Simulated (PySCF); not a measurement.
B(H)2(F)(SH2) (BFH₄S), SMILES BF.S (of its parts, which are bonded in the computed structure), neutral, multiplicity 1. Atoms are numbered in the order given.

```xyz
7

B     -0.6916     1.1146     0.0000
H     -1.2651     1.0309     1.0456
H     -1.2651     1.0309    -1.0456
F      0.5175     1.7095     0.0000
S     -0.0282    -1.2926     0.0000
H      0.8906    -1.1690     0.9726
H      0.8906    -1.1690    -0.9726
```
Charge 0, spin multiplicity 1.

Geometry: B3LYP-D3(BJ)/def2-TZVP.

Method: TDDFT-LC-ωPBE/def2-SVPD run with PySCF.

Vertical excitations. Isolated molecule, no solvent. State labels are in the subgroup Cs.

Computed UV-visible absorptions:
```csv
state,symmetry,energy (eV),λ (nm),f,main pairs
S1,A",6.68,186,0.000,HOMO→LUMO+2 95 %
S2,A",7.09,175,0.002,"HOMO−1→LUMO+1 58 %, HOMO−1→LUMO+6 26 %"
S3,A',7.33,169,0.044,HOMO→LUMO 87 %
S4,A',8.14,152,0.576,HOMO→LUMO+1 71 %
S5,A",8.74,142,0.032,"HOMO−1→LUMO 63 %, HOMO−1→LUMO+1 19 %"
S6,A",9.17,135,0.009,HOMO→LUMO+3 94 %
S7,A',9.27,134,0.014,HOMO→LUMO+4 74 %
S8,A',9.30,133,0.076,HOMO−1→LUMO+2 89 %
S9,A",9.45,131,0.000,"HOMO−1→LUMO+5 29 %, HOMO−1→LUMO+6 25 %, HOMO−1→LUMO+4 19 %, HOMO−1→LUMO+7 17 %"
S10,A',9.67,128,0.052,"HOMO→LUMO+5 27 %, HOMO→LUMO+6 16 %, HOMO→LUMO+7 13 %, HOMO→LUMO+4 11 %"
T1,A",6.14,202,0,HOMO→LUMO+2 93 %
T2,A",6.38,194,0,"HOMO−1→LUMO+1 53 %, HOMO−1→LUMO+6 28 %"
T3,A',6.62,187,0,"HOMO→LUMO 36 %, HOMO→LUMO+1 29 %, HOMO→LUMO+6 17 %, HOMO→LUMO+5 10 %"
T4,A',6.95,178,0,"HOMO→LUMO 46 %, HOMO→LUMO+1 30 %, HOMO→LUMO+6 12 %"
```
Triplets are in the Tamm–Dancoff approximation, which puts them higher than full response would, so one can lie above its singlet here.
